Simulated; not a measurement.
Consider the substitution at a C–B bond: `CBN([SiH3])[SiH3]` + `CCC(=O)O` → `CCC(=O)OC` + `BN([SiH3])[SiH3]`.

Program: an electronic-structure code. Geometries: PBE0-D4/def2-TZVP. ΔE: electronic, gas phase. CCSD(T)/CBS is the MP2 limit (def2-TZVPP, def2-QZVPP) plus CCSD(T) − MP2 in def2-TZVPP, frozen cores. DFT in def2-TZVPP. B3LYP here is the variant with VWN-RPA as its local correlation; programs differ in this. One conformer a species, not always the lowest.

Q: Is it downhill or uphill in electronic energy at CCSD(T)/CBS, and by how much? (Estimate.)

A: The calculation gave: Uphill: ΔE = +20.3 kcal/mol.

Q: What do these levels give: LDA (SPW92), revPBE-D4, BLYP-D4, r2SCAN-D4, PBE0-D4, B3LYP-D4, r2SCAN0-D4, BHLYP-D4, r2SCAN0, HF/def2-SVP, MP2/def2-QZVPP, MP2/CBS(def2)? (Estimate.)

A: the program gave: LDA (SPW92) 22.2, revPBE-D4 20.7, BLYP-D4 19.0, r2SCAN-D4 21.0, PBE0-D4 21.5, B3LYP-D4 19.5, r2SCAN0-D4 21.4, BHLYP-D4 19.3, r2SCAN0 21.2, HF/def2-SVP 16.2, MP2/def2-QZVPP 21.1, MP2/CBS(def2) 21.4 kcal/mol.

Largest T1 diagnostic among the species: 0.014.

Leaving LDA and LC-ωPBE aside and taking each functional with its dispersion term where it has one, the values, not all of them listed here, spread over 2.7 kcal/mol, from BLYP-D4 to B97M-V. LDA lies +1.2 kcal/mol from PBE without D4. At CCSD(T), def2-SVP lies −2.3 kcal/mol from the extrapolated value and def2-TZVPP −0.6 kcal/mol.

Wall times of runs on species here: PBE0-D4/def2-TZVP vibrational analysis (4 runs), 1.8 to 3.5 min each. They ran on 2 to 4 threads of various AMD EPYC and Arm Neoverse processors (where recorded), plus one NVIDIA H100 GPU for 2 of the runs. Some shared hosts and GPUs; development build.
